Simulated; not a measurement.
Values are calculated unless marked as measured or tabulated.
Po38+, configuration [Kr] 4d10. Level of theory: scalar-relativistic Kohn-Sham, BLYP, spin-polarised, spherical densities, finite nucleus; Fermi nuclear charge, rms radius 5.5628 fm (a radial shooting solver on a logarithmic mesh with Libxc functionals).

Radial electron density D(r) = 4 pi r^2 rho(r):

| r (bohr) | D(r) (e/bohr) |
|---|---|
| 0.0009653 | 13.23 |
| 0.001227 | 18.50 |
| 0.00156 | 25.56 |
| 0.001983 | 34.77 |
| 0.002541 | 46.79 |
| 0.00323 | 60.79 |
| 0.004107 | 76.52 |
| 0.005221 | 92.59 |
| 0.006637 | 106.7 |
| 0.008437 | 115.9 |
| 0.01073 | 118.1 |
| 0.01363 | 113.3 |
| 0.01733 | 106.3 |
| 0.02204 | 105.9 |
| 0.02824 | 120.0 |
| 0.0359 | 144.0 |
| 0.04563 | 160.6 |
| 0.05801 | 153.7 |
| 0.07375 | 133.2 |
| 0.09375 | 129.9 |
| 0.1192 | 146.1 |
| 0.1515 | 137.2 |
| 0.1926 | 89.97 |
| 0.2448 | 61.84 |
| 0.3113 | 70.62 |
| 0.3989 | 60.68 |
| 0.5071 | 26.42 |
| 0.6446 | 5.223 |
| 0.8195 | 0.4120 |
| 1.042 | 0.01100 |

D(r) has 4 maxima, at r = 0.0101, 0.0483, 0.129, 0.332 bohr, and minima at 0.0199, 0.0852, 0.249 bohr, inside which lie 1.87, 11.00, 28.97 electrons.

The run behind this needed 0.2 s on one thread (processor not recorded).
